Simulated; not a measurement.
Neutral flerovium, 114 electrons, occupied as [Rn] 5f14 6d10 7p4 (a chosen configuration; the ground configuration is not known). Calculated with a radial shooting solver on a logarithmic mesh with Libxc functionals: Dirac Kohn-Sham, PBE, spin-unpolarised, spherical densities, finite nucleus; open shells fill j = l - 1/2 first; Fermi nuclear charge, rms radius 6.1 fm (estimated from 0.836 A^(1/3) + 0.57 fm).

X-ray form factor f0, the Fourier transform of the density (f0(0) = 114):

| sin(theta)/lambda (1/angstrom) | f0 (electrons) |
|---|---|
| 0.05 | 112.286 |
| 0.1 | 108.102 |
| 0.15 | 102.940 |
| 0.2 | 97.581 |
| 0.25 | 92.319 |
| 0.3 | 87.285 |
| 0.4 | 78.154 |
| 0.5 | 70.374 |
| 0.6 | 63.802 |
| 0.8 | 53.423 |
| 1 | 45.714 |
| 1.25 | 38.693 |
| 1.5 | 33.530 |
| 2 | 25.770 |

The run behind this took 0.28 s of wall time on one thread (processor not recorded).
